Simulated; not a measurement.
Start from `NB1BC1` and change one atom or group to get `OB1BC1`.

PBE0-D4/def2-TZVP geometries, multiplicity 1. Each molecule was computed in one conformer, which needn't be the lowest.

| property | `NB1BC1` |
| --- | --- |
| HOMO energy (PBE/def2-TZVPP) / eV | -5.54 |
| HOMO energy (ωB97M-V/def2-TZVPP) / eV | -8.93 |
| HOMO energy (B3LYP/def2-TZVPP) / eV | -6.53 |
| HOMO–LUMO gap (PBE0/def2-TZVPP) / eV | 5.85 |
| LUMO energy (PBE0/def2-TZVPP) / eV | -0.87 |
| zero-point energy (PBE0-D4/def2-TZVP) / kJ/mol | 177.2 |

Q: Give the same properties after the change, and the shifts. (Estimate.)

A: The calculation gave: 
```csv
property,`OB1BC1`,shift
HOMO energy (PBE/def2-TZVPP) / eV,-5.93,-0.39
HOMO energy (ωB97M-V/def2-TZVPP) / eV,-9.34,-0.41
HOMO energy (B3LYP/def2-TZVPP) / eV,-6.93,-0.40
HOMO–LUMO gap (PBE0/def2-TZVPP) / eV,6.31,0.46
LUMO energy (PBE0/def2-TZVPP) / eV,-0.82,0.05
zero-point energy (PBE0-D4/def2-TZVP) / kJ/mol,144.2,-33.0
```

With PBE0 the HOMO falls by 0.41 eV and the LUMO rises by 0.05 eV, so the gap widens by about 0.46 eV. PBE moves the HOMO by -0.39 eV and ωB97M-V by -0.41 eV. The zero-point energy changes by -33.0 kJ/mol with -3 modes.

B3LYP here is the variant with VWN-RPA as its local correlation; programs differ in this.

Positive LUMOs are unbound, so they and the gaps depend on the basis.

Wall times of runs on species here (8 to 9 atoms): PBE0-D4/def2-TZVPP single point (2 runs), 1.6 to 2.7 s each; B97M-V/def2-TZVPP single point (2 runs), 6 to 9.5 s each; PBE0-D4/def2-TZVP relaxation (2 runs), 17 to 22 s each; PBE0-D4/def2-TZVP vibrational analysis (2 runs), 60 to 94 s each. They ran on 2 threads of Arm Neoverse V1 or Arm Neoverse V2. The hosts were shared with other jobs. The program was a development build.
